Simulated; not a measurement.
The numbers below are computed, except where a source is named.
Neutral hassium inside a hard spherical wall (all orbitals vanish at R), configuration held at [Rn] 5f14 6d6 7s2 and not refilled when levels cross. Code: a radial shooting solver on a logarithmic mesh with Libxc functionals. Model: scalar-relativistic Kohn-Sham, LDA (Slater exchange, Perdew-Wang correlation), spin-polarised, spherical densities, point nucleus; open shells are filled with parallel spins first (spin-orbit coupling, left out, can overturn this in heavy ions). Eigenvalues in eV for spin up, with the zero of energy where the potential of the charges vanishes at infinity; a dash marks a level that is unbound or too diffuse for the functional's potential to be trusted. A positive occupied level is held by the wall or, in an anion where self-interaction has pushed it up, behind a barrier. The pressure on the wall is -dE/dV.

| R (bohr) | E (hartree) | kinetic (hartree) | e(6p) | e(5f) | e(7s) | e(6d) | e(7p, empty) | e(7d, empty) | pressure (GPa) |
|---|---|---|---|---|---|---|---|---|---|
| free | -42604.5060 | 55418.772 | -47.921 | -42.989 | -8.578 | -6.065 | -1.384 | - | 0 |
| 15 | -42604.5060 | 55418.773 | -47.921 | -42.989 | -8.578 | -6.065 | -1.381 | 1.441 | < 0.0001 |
| 12 | -42604.5060 | 55418.773 | -47.920 | -42.988 | -8.577 | -6.064 | -1.360 | 2.084 | 0.000167 |
| 10 | -42604.5059 | 55418.774 | -47.910 | -42.978 | -8.569 | -6.055 | -1.285 | 2.941 | 0.00373 |
| 8 | -42604.5042 | 55418.793 | -47.813 | -42.878 | -8.493 | -5.969 | -0.947 | 4.823 | 0.0940 |
| 6 | -42604.4757 | 55419.022 | -46.982 | -42.011 | -7.794 | -5.234 | 0.814 | 10.276 | 2.78 |
| 3 | -42601.6525 | 55432.178 | -29.798 | -22.519 | 18.651 | 13.750 | 44.721 | 82.053 | 1320 |
| 2.5 | -42597.1093 | 55451.525 | -16.089 | -7.104 | 49.905 | 32.148 | 90.062 | 142.01 | 5660 |
| 1.5 | -42515.7752 | 55755.420 | 134.21 | 113.69 | 407.23 | 232.65 | 529.38 | 647.14 | 283000 |

Cost: 9 timed runs behind this needed 0.4 to 0.49 s of wall time each (median 0.44 s), on one thread (processor not recorded).
